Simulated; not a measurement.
Saddle point of CH₇BO₂, singlet (BH₃O₂ ([OH][BH][OH]) + CH₄ → CH₅BO₂ ([CH3][B]([OH])[OH]) + H₂; bonds formed: B1–C6, H2–H5; bonds broken: B1–H2, H5–C6), PBE0-D4/def2-TZVP structure:

B1  (0.465, 0.061, -0.312)
H2  (0.919, -1.145, -0.690)
O3  (0.109, 0.665, -1.533)
O4  (1.333, 0.652, 0.626)
H5  (0.045, -1.131, -0.094)
C6  (-0.965, -0.408, 0.633)
H7  (-0.276, 1.532, -1.390)
H8  (2.160, 0.911, 0.217)
H9  (-1.821, -0.753, 0.053)
H10  (-1.137, 0.623, 0.953)
H11  (-0.832, -1.007, 1.536)
(Å)

Energies are electronic, without zero-point energy. Barriers and step energies count from the start structure reached by relaxing down the imaginary mode; all methods use the PBE0-D4 structures, on which another method's saddle can fall below an end. Computed with an electronic-structure code (basis: def2-TZVPP, with def2-QZVPP for the basis limit); correlated methods freeze the cores. B3LYP uses VWN-RPA correlation. Extrapolation: Hartree–Fock as exp(−7.88 √X), correlation as X^−2.97.

| method | barrier (kJ/mol) | step energy (kJ/mol) |
| --- | --- | --- |
| SPW92 | 181.4 | 14.0 |
| PBE-D4 | ? | 20.0 |
| BLYP-D4 | 255.9 | 23.8 |
| r2SCAN-D4 | 237.8 | 20.8 |
| B97M-V | 249.1 | 22.6 |
| PBE0-D4 | 237.5 | 21.6 |
| B3LYP-D4 | 263.7 | 25.4 |
| r2SCAN0-D4 | 246.8 | 22.0 |
| BHLYP-D4 | 282.1 | 28.3 |
| CAM-B3LYP-D4 | 265.2 | 26.0 |
| wB97X-V | ? | 23.5 |
| wB97M-V | 257.1 | 22.1 |
| B2PLYP | 268.8 | 26.5 |
| PBE-QIDH | 250.8 | 22.1 |
| RPA on PBE | 266.7 | 25.3 |
| HF | ? | 38.7 |
| MP2 | 257.1 | 20.9 |
| CCSD | 275.0 | 26.1 |
| CCSD(T) | 264.3 | 23.5 |

(1) Fill in the withheld barriers. (Judge from chemistry; the value comes from the calculation.)

The T1 diagnostic stays at or below 0.012. The start structure is not quite a true minimum (one mode of 38i cm⁻¹).

Results:

(1) Computed: PBE-D4 224.4; HF 344.0; wB97X-V 259.3 kJ/mol. Each is the energy of the saddle less that of the start structure, by the same method.

For comparison, the barrier by CCSD(T) at an estimated basis limit (MP2 extrapolated from triple and quadruple zeta, plus CCSD(T) − MP2 in triple zeta) is 263.6 kJ/mol.

Labels in which every atom is bracketed show which atoms are joined, not bond orders.

For scale, one of the runs: CCSD(T)/def2-TZVPP, 222 basis functions, launched by `dft run in.yaml --threads 4 --pin off --events-out ev --progress --plain --max-ram 9574MiB`. Hardware: 4 CPU threads of an Arm Neoverse V1, shared host. Wall time 72 s; peak host memory 3.8 GiB.
